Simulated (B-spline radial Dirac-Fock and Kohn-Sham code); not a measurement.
# Auger decay of the L1 hole in Es³⁺

System: einsteinium as Es³⁺, [Rn] 5f10, inside a Watson sphere of charge -3 and radius 1.6 Å (a model of the Madelung potential; inside it an electron's potential energy is raised by 27.0 eV).

These are calculated numbers from a radial B-spline solver; the model is independent-particle radiative and Coulomb Auger rates from relativistic LDA hole-state orbitals, with Dirac-Fock energies. Kinetic energies are configuration averages from the vacuum level; the two-hole energies are estimated from single-hole states.

```
transition  kinetic energy (eV)  width (meV)  share (%)
   L1-L2N6                304.5          196        1.4
   L1-L2N7                322.4          263        1.9
   L1-L2O1                448.2         94.5        0.7
   L1-L3M3               1000.1          414        3.0
   L1-L3M4               1626.2         3370       24.5
   L1-L3M5               1888.5         3980       29.0
   L1-L3N1               4448.4          252        1.8
   L1-L3N2               4640.6          101        0.7
   L1-L3N3               5004.0          114        0.8
   L1-L3N4               5308.0          562        4.1
   L1-L3N5               5375.0          649        4.7
   L1-L3N6               5785.2          330        2.4
   L1-L3N7               5803.3          389        2.8
   L1-L3O4               6227.3          116        0.8
   L1-L3O5               6241.8          131        1.0
   L1-M1M1              12696.4         90.7        0.7
   L1-M1M2              13133.4          193        1.4
   L1-M1M3              14440.1          256        1.9
   L1-M1M4              15070.3          183        1.3
   L1-M1M5              15321.4          209        1.5
   L1-M2M5              15735.6         94.1        0.7
   L1-M4M5              17680.0          275        2.0
   L1-M5M5              17933.1         69.1        0.5
   L1-M1N3              18404.2         68.8        0.5
```

Coster-Kronig rates are the weakest part of this model and often come out 1.5 to 2.5 times too large. The listed channels hold 90 % of the non-radiative rate. Summed by principal shells, of 13.7 eV in all: LLM 56.5 %, LLN 20.8 %, LMM 10.4 %, LLO 5.1 %, LMN 4.7 %, LMO 1.1 %.
